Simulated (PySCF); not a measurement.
## Po²⁺ (polonium, charge +2) across methods

[Xe] 4f14 5d10 6s1 6p3, high-spin 5S determinant (an excited configuration). All numbers are calculated (PySCF 2.14, a scalar-relativistic core potential, in def2-QZVPPD with the def2 core potential (60 electrons) (8s7p5d4f1g, 91 functions)).

```csv
method,E (hartree),mean ε 5d β (eV),mean ε 6s α (eV),mean ε 6p α (eV),Σ⟨r²⟩ (bohr²),⟨S²⟩
LDA,-236.1097,-52.259,-36.247,-23.238,47.14,6.001
UHF,-235.52775,-61.601,-43.837,-27.679,47.29,6.006
PBE,-236.4658,-52.203,-36.042,-23.135,47.06,6.002
PBEsol,-236.2331,-52.105,-36.127,-23.173,47.01,6.002
M06-2X,-236.3714,-57.204,-41.020,-25.857,46.66,6.003
wB97X-V,-236.4265,-57.437,-40.954,-26.578,47.06,6.002
PBE0,-236.4658,-54.849,-38.243,-24.439,46.98,6.003
r2SCAN,-236.5768,-53.020,-36.965,-23.633,46.86,6.005
```

Estimate the same row for r2SCAN0.

E (hartree) = -236.5322; mean ε 5d β (eV) = -55.429; mean ε 6s α (eV) = -38.933; mean ε 6p α (eV) = -24.799; Σ⟨r²⟩ (bohr²) = 46.85; ⟨S²⟩ = 6.004.

Energies and moments cover only the electrons outside the core potential. Spin-orbit coupling, which splits the p, d and f shells strongly at this Z, is absent. Spin-orbit coupling is strong in this species (close to jj coupling), so the high-spin LS determinant is a model state, not a physical level.
